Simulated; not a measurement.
Abridged output of a molecular run:

```
Functional definition: HF
  name "HF"
  cite "Fock, Z. Phys. 61, 126 (1930) doi:10.1007/BF01340294"
  parent pbe
  exchange = exact_x
  correlation = 0
1224 factors; integrals over basis functions are off by at most 1.5e-3 eV
mean field evaluation 1: about -55555.6278 eV, gradient 3.0e1 eV
mean field evaluation 2: about -55555.6311 eV, gradient 3.0e1 eV
mean field evaluation 4: about -55558.3623 eV, gradient 3.7e0 eV
mean field evaluation 8: about -55558.4054 eV, gradient 1.8e-4 eV
mean field -55558.40538541 eV, -2041.7337390740 hartree, gradient 1.3e-6 eV, S^2 0.000000; 0 other end points of the search recorded, 0 dependent functions left out
12 core orbitals not correlated: weight in the atoms' cores, before any rotation towards them, 1.000 or more for the frozen orbitals, at most 0.000 for the correlated occupied ones
reference -55558.40538541 eV, -2041.7337390740 hartree; 17, 17 occupied and 90, 90 virtual orbitals, 1224 factors
second order -17.91030487 eV of doubles, -0.00000000 eV of singles
cycle   1  -18.42963473 eV  change   -5.2e-1 eV  update   1.0e-1
cycle   2  -19.01745541 eV  change   -5.9e-1 eV  update   3.1e-2
cycle   3  -19.12095555 eV  change   -1.0e-1 eV  update   1.3e-2
cycle   4  -19.12060584 eV  change    3.5e-4 eV  update   3.0e-3
cycle   5  -19.12095309 eV  change   -3.5e-4 eV  update   9.8e-4
cycle   6  -19.12083109 eV  change    1.2e-4 eV  update   2.7e-4
cycle   7  -19.12075096 eV  change    8.0e-5 eV  update   9.0e-5
cycle   8  -19.12073835 eV  change    1.3e-5 eV  update   2.8e-5
perturbative correction -0.58439634 eV, -0.0214761692 hartree
Total energy: -55578.11052010 eV, -2042.4578894173 hartree
```

Its atoms:

Z-matrix (Å, degrees):
```
C
C 1 1.525
H 1 1.095 2 111.5
H 1 1.097 2 111.2 3 119.1
H 1 1.093 2 112.2 3 -120.3
C 2 1.525 1 111.8 3 -61.9
Ga 2 1.986 1 112.9 3 66.5
H 2 1.101 1 107.8 3 179.7
H 6 1.093 2 112.2 1 -177.8
H 6 1.097 2 111.2 1 -57.1
H 6 1.095 2 111.5 1 61.9
H 7 1.577 2 120.4 1 26.5
H 7 1.577 2 120.4 1 -154.9
```

Which basis set was used?
A. def2-SVPD
B. cc-pV(T+d)Z
C. cc-pV(Q+d)Z
D. def2-SVP

D. It gives 119 functions.

Write the keys of the input that set method, charge and spin (a neutral closed shell needs none for the last two).


```yaml
correlation: {method: ccsd_t}
```

Wall time of a run on this molecule (13 atoms): CCSD(T)/def2-SVP single point, 7.5 s. It ran on 4 threads of Arm Neoverse V2. The host was shared with other jobs. The program was a development build.
